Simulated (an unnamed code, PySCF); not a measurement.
Species: H$_{2}$F$_{2}$, net charge 0, singlet state. 
Structure (B3LYP-D3(BJ)/def2-TZVP (unnamed code) minimum search):
```
F
H 1 0.9278
H 1 1.8048 2 113.32
F 3 0.9318 1 165.24 2 0.00
```
Charge 0, spin multiplicity 1.

Wanted: vertical ionisation energy (to the doublet state of charge +1; each state is the SCF solution reached for its spin), in eV. Cores are frozen in the correlated levels unless marked. UHF or UKS for open shells. No spin-orbit coupling. Non-relativistic. Basis-set limits of correlation are two-point, X^-3; Hartree-Fock from the larger set.

Level to compare with: CCSD(T)/CBS(def2-TZVPPD,def2-QZVPPD) (unnamed code), 15.45 eV. It is a level with limits of its own, and the differences hold the functionals' basis error too.

Rank these functionals by how close they come to CCSD(T)/CBS(def2-TZVPPD,def2-QZVPPD), closest first: SVWN5/def2-TZVPD (unnamed code); CAM-B3LYP/def2-TZVPD (unnamed code); M06-2X/def2-TZVPD (PySCF).

M06-2X/def2-TZVPD (hybrid meta-GGA, 15.36 eV, difference -0.09), CAM-B3LYP/def2-TZVPD (range-separated hybrid, 15.26 eV, difference -0.19), SVWN5/def2-TZVPD (LDA, 14.61 eV, difference -0.84)
